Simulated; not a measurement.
Born–Oppenheimer molecular dynamics of CH6Ge (8 atoms, charge 0, multiplicity 1). It starts at the highest image of a converged band. Of that band: A structure lower than the last end lies on the path between it and the top, so the climb from that side starts below the end, which may itself be a saddle point or a shallow side well. Neighbouring images differ by up to 1.2 eV, so the band resolves the path poorly. A vibrational analysis at the climbing image gives one clearly imaginary mode, 1206i cm⁻¹: a first-order saddle point.

Level of theory: RKS PBE0-D4/def2-SVP.

```yaml
ensemble: NVE (velocity Verlet)
time_step: 0.5 fs
steps_asked: 200
starting_velocities_drawn_for: 100 K
seed: 3902
```

First frame:

```xyz
8
Properties=species:S:1:pos:R:3
Ge 0.284 0.024 -0.457
C 1.048 0.002 1.729
H 0.085 -0.158 2.227
H 1.733 -0.825 1.952
H 1.479 0.967 2.020
H 1.669 0.094 0.243
H -0.636 1.199 -0.060
H -0.451 -1.304 -0.172
```

Question: How far do the bonds stretch over the last three quarters of this one trajectory? (Pairs bonded in most of those frames.)

Answer: 
```tsv
bond	mean (Å)	spread (Å)	shortest	longest
Ge1–C2	2.113	0.223	1.75	2.42
Ge1–H6	1.591	0.088	1.42	1.74
Ge1–H7	1.571	0.034	1.49	1.64
Ge1–H8	1.569	0.021	1.53	1.61
C2–H3	1.104	0.018	1.07	1.13
C2–H4	1.101	0.015	1.07	1.13
C2–H5	1.102	0.017	1.07	1.13
```

Mean temperature of the second half: 1657 K. The conserved energy stayed within 0.27 meV per atom of its start (net change -0.0063 meV per atom), so the integration is sound. The kinetic energy rose, since the run started high on the potential surface and went downhill. A run of 0.1 ps of so small a system gives no equilibrium averages. The orbitals stay closed-shell, which can raise the energy where a bond breaks towards radicals; this wasn't checked here.

Time of the run: 8.3 min on 1 thread of Arm Neoverse V1 (shared host), peak memory 0.14 GiB.
